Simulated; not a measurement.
Reactions of ClGeH7Si2, SMILES `Cl[SiH2][SiH2][GeH3]`.

Isolated molecules relaxed with PBE0-D4/def2-TZVP; ΔE leaves out vibrations. CBS: MP2 limit from def2 TZ/QZ plus the TZ coupled-cluster correction, frozen cores. This one scheme is used for every species, atoms too. DFT in def2-TZVPP. No spin–orbit coupling; open shells (•) take unrestricted orbitals. Spin–orbit coupling would lower the free atoms: a little for Cl, Si; clearly for Ge. For Ga, Ge outer-core shells are correlated without core-valence functions, so the limit isn't a true one: a few kJ/mol of doubt a bond, and 10 to 20 or more in all where bonds break to atoms. Scalar relativity is left out up to krypton. One conformer a species, not always the lowest.

```csv
reaction,B2PLYP (kJ/mol),CCSD(T)/CBS(def2) (kJ/mol)
`Cl[SiH2][SiH2][GeH3]` + `BN` → `BN[SiH2]Cl` + `[SiH3][GeH3]`,-49,-45
`Cl[SiH2][SiH2][GeH3]` + `[NH2][GaH2]` → `[GaH2][NH][SiH2][SiH2][GeH3]` + HCl,48,36
`Cl[SiH2][SiH2][GeH3]` + `OC(F)[SiH2][SiH3]` → `[SiH3][SiH2][SiH2][SiH2][GeH3]` + `OC(F)Cl`,93,88
`Cl[SiH2][SiH2][GeH3]` + `[SiH3][SiH2][GeH3]` → `[SiH3][SiH2][GeH2][SiH2][GeH3]` + `[SiH3]Cl`,-21,-26
`Cl[SiH2][SiH2][GeH3]` + `N[SiH3]` → `[SiH3]N[SiH2][SiH2]Cl` + GeH₄,-27,-27
`Cl[SiH2][SiH2][GeH3]` + `C=N` → `C=N[SiH2][GeH3]` + `[SiH3]Cl`,-32,-23
`Cl[SiH2][SiH2][GeH3]` → Cl• + Ge• + 7 H• + 2 Si•,3029,3104
`Cl[SiH2][SiH2][GeH3]` + `C[BH][GeH2][SiH3]` → `[SiH3][GeH2][SiH2][SiH2][GeH3]` + `CBCl`,-42,-44
`Cl[SiH2][SiH2][GeH3]` + CH₃OH → `CO[SiH2][SiH2]Cl` + GeH₄,-65,-56
`Cl[SiH2][SiH2][GeH3]` + `CO[SiH](Cl)Cl` → `CO[SiH2][SiH2]Cl` + `Cl[SiH](Cl)[GeH3]`,43,46
```

Largest T1 diagnostic: 0.014, for `[NH2][GaH2]`.

Wall-clock times of runs on species here (2 to 17 atoms): PBE0-D4/def2-TZVPP single point (25 runs), 0.2 to 10 s each on 2 to 4 threads, plus one NVIDIA H100 GPU for 4 of the runs; PBE0-D4/def2-TZVP vibrational analysis (18 runs), 1.5 s to 4 min each on 2 to 4 threads, plus one NVIDIA H100 GPU for one of the runs. They ran on various AMD EPYC, Arm Neoverse and Intel Xeon processors (where recorded). Some hosts and some GPUs were shared, so the times are rough. The program was a development build.
